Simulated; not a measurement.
Reactions of `CB(S)C[SiH3]`.

Calculated with an electronic-structure code (gas phase, PBE0-D4/def2-TZVP geometries, no zero-point term in ΔE). CCSD(T)/CBS is the MP2 limit (def2-TZVPP, def2-QZVPP) plus CCSD(T) − MP2 in def2-TZVPP, frozen cores. This one scheme is used for every species. Functionals use def2-TZVPP. No spin–orbit coupling; open shells (•) take unrestricted orbitals. Elements past krypton have def2 core potentials. For I outer-core shells are correlated without core-valence functions, which leaves a few kJ/mol of doubt a bond. One conformer a species, not always the lowest.

| reaction | CCSD(T)/CBS(def2) (kJ/mol) |
| --- | --- |
| `CB(S)C[SiH3]` → `CB(C)S` + `[SiH2]` | ? |
| `CB(S)C[SiH3]` + `C=CCN` → `C=CCN[SiH3]` + `CB(C)S` | -42 |
| `CB(S)C[SiH3]` → `[CH2]` (triplet) + `CB([SiH3])S` | 504 |
| `CB(S)C[SiH3]` + NH₃ → `CB(N)C[SiH3]` + H₂S | ? |
| `CB(S)C[SiH3]` → `CBS[SiH2]C` | -44 |
| `CB(S)C[SiH3]` + CH₄ → `CB(C)C[SiH3]` + H₂S | ? |
| `CB(S)C[SiH3]` + H–F → `CB(S)CF` + SiH₄ | 113 |
| `CB(S)C[SiH3]` → `[CH2]B(C)S`• + `[SiH3]`• | 368 |
| `CB(S)C[SiH3]` + `C#CO` → `C#COC[SiH3]` + `CBS` | 118 |
| `CB(S)C[SiH3]` + `OC(Cl)I` → `COC(Cl)I` + `[SiH3]CBS` | 94 |

Fill in the missing values. (Best estimate.)

The calculation gave: `CB(S)C[SiH3]` → `CB(C)S` + `[SiH2]`: +245.1 kJ/mol; `CB(S)C[SiH3]` + NH₃ → `CB(N)C[SiH3]` + H₂S: -36.5 kJ/mol; `CB(S)C[SiH3]` + CH₄ → `CB(C)C[SiH3]` + H₂S: +89.7 kJ/mol.

Largest T1 diagnostic: 0.015, for `[CH2]B(C)S`•.

Wall-clock times of runs on species here (2 to 16 atoms): PBE0-D4/def2-TZVPP single point (24 runs), 0.15 to 5.5 s each; PBE0-D4/def2-TZVP relaxation (24 runs), 0.6 s to 2.2 min each; MP2/def2-QZVPP single point (15 runs), 12 to 49 s each; CCSD(T)/def2-TZVPP single point (24 runs), 0.25 s to 19 min each. They ran on 2 to 4 threads of various AMD EPYC, Arm Neoverse and Intel Xeon processors (where recorded). Some hosts were shared with other jobs. The program was a development build.
